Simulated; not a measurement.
**C2H7FInO+: where a starting geometry ends**

The starting geometry of this gas-phase singlet was optimised with GFN2-xTB.

```xyz
12

C    -1.4785   -1.0591   -1.2280
C    -0.1249   -1.5460   -0.7490
F     0.3233    1.8553   -2.2027
In    0.3774    1.6113   -0.2744
O     0.8721   -0.5197   -0.8859
H    -1.8194   -0.2270   -0.5889
H    -1.4264   -0.7085   -2.2633
H    -2.2139   -1.8585   -1.1635
H    -0.1496   -1.8219    0.3090
H     0.2082   -2.4144   -1.3300
H     0.9747   -0.3491   -1.8408
H     0.5196    2.4361    1.2009
```

Question: Predict what it relaxes into with PBE-D3(BJ)/def2-SVP.

Answer: It keeps its bonds.

The energy falls by 0.18 eV over 24 steps:

```
step  E − E(last) (eV)
   1             0.181
   4             0.051
   6             0.035
   9             0.017
  11             0.010
  14             0.003
  16             0.001
  19             0.000
  21             0.000
  24             0.000
```

Final geometry (Å):

```xyz
12

C    -1.6818   -1.4792   -1.2937
C    -0.3168   -1.2827   -0.6798
F     1.4261    2.4138   -2.0610
In    1.0603    1.8273   -0.2572
O     0.3149   -0.0336   -1.1625
H    -2.3730   -0.6511   -1.0417
H    -1.6266   -1.5835   -2.3968
H    -2.1204   -2.4194   -0.9021
H    -0.3581   -1.1665    0.4207
H     0.3846   -2.1087   -0.9152
H     0.3689   -0.0177   -2.1436
H     0.9845    1.9000    1.4163
```

No frequencies were run, so the end isn't proven a minimum. Atoms past krypton carry core potentials, without spin–orbit terms. Run with an electronic-structure code, 55 s on 2 threads of Intel(R) Xeon(R) Platinum 8259CL CPU @ 2.50GHz (Skylake/Cascade Lake) (shared host).
